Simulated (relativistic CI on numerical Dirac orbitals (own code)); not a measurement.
What each ingredient does to the levels of Bk LXXXVI

Base calculation: Dirac-Coulomb-Breit CI, KLI orbitals optimised for each configuration, model QED, unscaled Slater integrals.

CI space (outside the closed core [Ne]): 3s², 3s3p, 3p², 3s3d, 3d², 3p3d, 3p4s, 3s4s, 3d4s, 3s4p, 3s4d, 3s4f, 3s5s, 3s5p, 4s², 3s5d. Levels of other configurations are missing.

The lowest level and the first level of each name with at least 55 % of one term (blank where a level has no safe partner in the second run):

| Level | Base (eV) | Shift (eV) |
| --- | --- | --- |
| 3s² ¹S0 | 0.00 | 0.00 |
| 3s3p ³P°0 | 222.06 | -66.85 |
| 3s3p ³P°1 | 245.92 | -90.71 |
| 3p² ³P0 | 524.79 | -168.28 |
| 3s3p ³P°2 | 1621.05 | -1465.84 |
| 3s3p ¹P°1 | 1673.95 | -1455.34 |
| 3p² ³P1 | 1901.93 | -1545.42 |
| 3s3d ³D1 | 1921.74 | -1491.18 |
| 3p3d ³F°2 | 2158.17 | -1561.11 |
| 3s3d ³D3 | 2209.51 | -1778.95 |
| 3s3d ¹D2 | 2233.31 | -1758.52 |
| 3p² ³P2 | 3309.98 | -2953.47 |
| 3p² ¹S0 | 3338.35 | -2927.27 |
| 3p3d ³P°0 | 3593.34 | -2968.08 |

At this charge energies of transitions that change n are usually good to better than 1 %, and those within a shell (Δn = 0) to a few per cent.

One thing was changed in a second run, which moved the levels as shown. Which?
A. QED terms removed
B. only the first 3 configurations
C. non-relativistic limit
D. configuration mixing switched off
E. Breit term removed

C. Non-relativistic limit. Without relativity the fine structure collapses and s electrons lose their extra binding.

LS names give the leading component of a level, which can be under half, so a name can repeat, a term be missing and a line seem to break the LS rules.

Run times: of two timed runs behind this, the shorter needed 0.27 s of wall time and the longer 0.79 s, on one thread (processor not recorded).
